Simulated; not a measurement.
`[SiH3]O[SiH2]S` + H₂ → `[SiH3]O[SiH3]` + H₂S at 600 K and 1 bar (hydrogenolysis of the Si–S bond).

Program: an electronic-structure code. Geometries: PBE0-D4/def2-TZVP. ΔE: electronic, gas phase. CCSD(T)/CBS adds triple-zeta CCSD(T) − MP2 to the extrapolated MP2 energy (def2 sets, frozen cores). This one scheme is used for every species. One conformer a species, not always the lowest.

```tsv
species	CCSD(T)/CBS energy (Eh)	H − E (kJ/mol)	S (J/(mol·K))
`[SiH3]O[SiH2]S`	-1054.82682	213.8	461.6
H₂	-1.17544	43.9	150.8
`[SiH3]O[SiH3]`	-657.01000	196.3	409.5
H₂S	-398.97279	60.8	230.9
```

H − E and S are ideal-gas, rigid-rotor, harmonic terms from PBE0-D4/def2-TZVP, for one conformer and one mirror image of each species. The MP2-based limit puts H₂ 0.8 mEh under its directly extrapolated value; such offsets cancel only in part. 1 Eh = 2625.50 kJ/mol, R = 8.31446 J/(mol·K).

**Question.** By hand: ΔE, ΔH, ΔS and ΔG.

**Answer.** ΔE = (-657.01000) + (-398.97279) − (-1054.82682) − (-1.17544) = 0.01947 Eh = 51.1 kJ/mol. Δ(H − E) = 196.3 + 60.8 − 213.8 − 43.9 = -0.6, so ΔH = 50.5 kJ/mol. ΔS = 409.5 + 230.9 − 461.6 − 150.8 = 28.0 J/(mol·K). ΔG = 50.5 − 600 × (28.0)/1000 = 33.7 kJ/mol.

**Question.** By hand: the equilibrium constant, and the temperature at which ΔG would vanish if ΔH and ΔS stayed fixed.

**Answer.** log₁₀ K = −ΔG/(RT ln 10) = -2.9. ΔG = 0 at ΔH/ΔS = 1804 K.

ΔH outweighs TΔS. A doubt of 5 kJ/mol in ΔE shifts log₁₀ K by 0.4 here. Other conformers and mirror images would add mixing entropy, several J/(mol·K) or more a flexible species. Modes under 60 cm⁻¹, often nearly free rotors, make the harmonic entropy too high. These are equilibria of isolated gas molecules and say nothing of rates. Largest T1 diagnostic: 0.011 (customary marks: 0.02 for closed shells, 0.045 for open ones).

Wall-clock times of runs on species here (2 to 10 atoms): PBE0-D4/def2-TZVP relaxation (4 runs), 0.15 to 78 s each; PBE0-D4/def2-TZVP vibrational analysis (4 runs), 0.15 s to 2.7 min each. They ran on 2 to 4 threads of Arm Neoverse V2 or Intel Xeon Platinum 8559C (where recorded). Some hosts were shared, and the program was a development build.
